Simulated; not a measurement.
C6H18LaN3⁻, that is La(NMe2)3 with one electron more. Total charge -1; doublet. Geometry PBE-D4/def2-SVP, that of the neutral singlet.

```xyz
28

La    0.415    0.196   -0.618
N     1.965   -0.757    0.830
C     2.741    0.146    1.649
C     2.276   -2.139    1.112
H     2.565    0.014    2.749
H     2.495    1.211    1.419
H     3.848    0.039    1.499
H     1.665   -2.824    0.483
H     3.352   -2.393    0.921
H     2.079   -2.422    2.179
N    -1.164   -1.295   -1.451
C    -0.755   -2.676   -1.581
C    -2.545   -1.102   -1.829
H    -1.346   -3.378   -0.936
H     0.314   -2.809   -1.287
H    -0.845   -3.067   -2.629
H    -2.847   -0.038   -1.716
H    -2.749   -1.389   -2.895
H    -3.256   -1.706   -1.207
N    -0.481    2.206    0.136
C    -0.067    3.080    1.209
C    -1.687    2.675   -0.507
H     0.156    4.124    0.863
H     0.854    2.699    1.704
H    -0.844    3.183    2.011
H    -1.996    1.988   -1.332
H    -2.565    2.742    0.189
H    -1.578    3.692   -0.967
```

In the def2 sets La takes a core potential; there is no spin–orbit coupling. Single mean-field runs in def2-TZVP are fitted with def2-universal-jkfit. At PBE-D4/def2-TZVP, r2SCANh-D4/def2-TZVP, PBE0-D4/def2-TZVP the highest occupied level of the charge -1 doublet lies above zero (up to 1.35 eV). By energy differences its removal costs 0.41 eV (vertical, to the charge 0 singlet, at PBE-D4/def2-TZVP); self-interaction error and the lack of diffuse functions both raise the level.

**Question.** Estimate the α-spin orbital energies around the gap (eV) with PBE-D4/def2-TZVP, r2SCANh-D4/def2-TZVP, PBE0-D4/def2-TZVP.

**Answer.** 
```
orbital  PBE-D4/def2-TZVP  r2SCANh-D4/def2-TZVP  PBE0-D4/def2-TZVP
 HOMO−5             -2.82                 -3.53              -4.13
 HOMO−4             -2.81                 -3.53              -4.12
 HOMO−3             -0.90                 -1.49              -2.06
 HOMO−2             -0.89                 -1.49              -2.05
 HOMO−1             -0.70                 -1.29              -1.85
   HOMO              1.35                  1.12               0.89
   LUMO              2.82                  3.30               3.38
 LUMO+1              2.87                  3.31               3.51
 LUMO+2              2.87                  3.32               3.52
 LUMO+3              3.18                  3.62               3.84
 LUMO+4              3.34                  3.95               4.15
 LUMO+5              3.35                  3.96               4.17
 β HOMO             -0.69                 -1.30              -1.85
 β LUMO              2.01                  2.42               2.66
```

Wall times with 28 atoms in the input: PBE-D4/def2-TZVP single point, 4.6 s; PBE0-D4/def2-TZVP single point, 6 s; r2SCANh-D4/def2-TZVP single point, 6 s. They ran on one NVIDIA H100 GPU, with 2 threads of AMD EPYC 7R13. Launch command: `dft run in.yaml --threads 2 --pin off --events-out ev --progress --plain --max-ram 22528MiB --backend cuda --devices 0, --max-vram 18GiB`. The times give a sense of scale, and aren't a controlled comparison. The hosts and some GPUs were shared with other jobs. The program was a development build.
